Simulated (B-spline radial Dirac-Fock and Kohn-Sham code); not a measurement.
# How the binding energies of Ra⁷⁶⁺ add up

System: Ra⁷⁶⁺ in the configuration [Ne] 3s2; nuclear rms radius 5.7211 fm (A = 226).

The computed values come from a radial finite-basis atomic code: Dirac-Fock ΔSCF + Breit + QED. No correlation. Energies are counted from the vacuum level.

All terms are in eV, carry their sign (relaxation lowers the binding energy) and add up to the binding energy; ⟨r⟩ is the mean radius of the orbital in the initial state.

```csv
subshell,−ε (Koopmans),relaxation,Breit,self-energy,vacuum polarisation,binding energy,⟨r⟩ (bohr)
1s,112037.4,-29.63,-397.34,-286.75,67.13,111390.8,0.015
2s,26357.0,-4.19,-46.92,-47.05,10.48,26269.3,0.060
2p1/2,25693.6,-6.72,-78.90,-3.68,1.07,25605.4,0.049
2p3/2,22522.9,-4.45,-41.31,-4.73,-0.28,22472.1,0.058
3s,10742.1,-0.27,-12.08,-13.00,2.84,10719.6,0.145
```

For the deepest level, K (1s), the Breit terms make up -0.357 % of the binding energy, QED -0.197 % and orbital relaxation -0.027 %.

Going to the tabulated ground configuration of the next ion removes an electron from M1 (3s), computed at 10719.6 eV. NIST lists 10720 ± 110 eV as the ionisation energy of this species (theoretical), +0.45 eV from the computed value, within the stated uncertainty.
